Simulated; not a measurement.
Start from `BOC(C)C` and change one atom or group to get `CC(C)O[SiH3]`.

PBE0-D4/def2-TZVP geometries, multiplicity 1. Each molecule was computed in one conformer, which needn't be the lowest.

| property | `BOC(C)C` |
| --- | --- |
| LUMO energy (B3LYP/def2-TZVPP) / eV | -0.53 |
| size of the dipole moment (ωB97M-V/def2-TZVPP) / D | 1.83 |
| LUMO energy (ωB97M-V/def2-TZVPP) / eV | 1.54 |
| HOMO energy (PBE/def2-TZVPP) / eV | -7.00 |
| HOMO–LUMO gap (PBE/def2-TZVPP) / eV | 5.73 |
| HOMO–LUMO gap (PBE0/def2-TZVPP) / eV | 8.19 |

(1) Give the same properties after the change, and the shifts. (Estimate.)

## Answers

(1) The program gave:
```
                                          property  `CC(C)O[SiH3]`  shift
               LUMO energy (B3LYP/def2-TZVPP) / eV            0.17   0.70
size of the dipole moment (ωB97M-V/def2-TZVPP) / D            1.24  -0.59
             LUMO energy (ωB97M-V/def2-TZVPP) / eV            2.03   0.49
                 HOMO energy (PBE/def2-TZVPP) / eV           -6.55   0.45
               HOMO–LUMO gap (PBE/def2-TZVPP) / eV            6.08   0.35
              HOMO–LUMO gap (PBE0/def2-TZVPP) / eV            8.43   0.24
```

With PBE0 the HOMO rises by 0.43 eV and the LUMO rises by 0.68 eV, so the gap widens by about 0.25 eV. PBE moves the HOMO by 0.45 eV and ωB97M-V by 0.46 eV. The zero-point energy changes by 8.7 kJ/mol with +3 modes. Dipoles are sizes alone; their direction can turn.

B3LYP here is the variant with VWN-RPA as its local correlation; programs differ in this.

Positive LUMOs are unbound, so they and the gaps depend on the basis.

Wall-clock times of runs on species here (14 to 15 atoms): PBE0-D4/def2-TZVPP single point (2 runs), 2.9 to 3.9 s each; B97M-V/def2-TZVPP single point (2 runs), 8.5 to 13 s each; wB97M-V/def2-TZVPP single point (2 runs), 11 to 15 s each; PBE0-D4/def2-TZVP relaxation (2 runs), 18 to 38 s each; PBE0-D4/def2-TZVP vibrational analysis (2 runs), 2.8 to 4.1 min each. They ran on 4 threads of Arm Neoverse V2 (where recorded). Some hosts were shared, and the program was a development build.
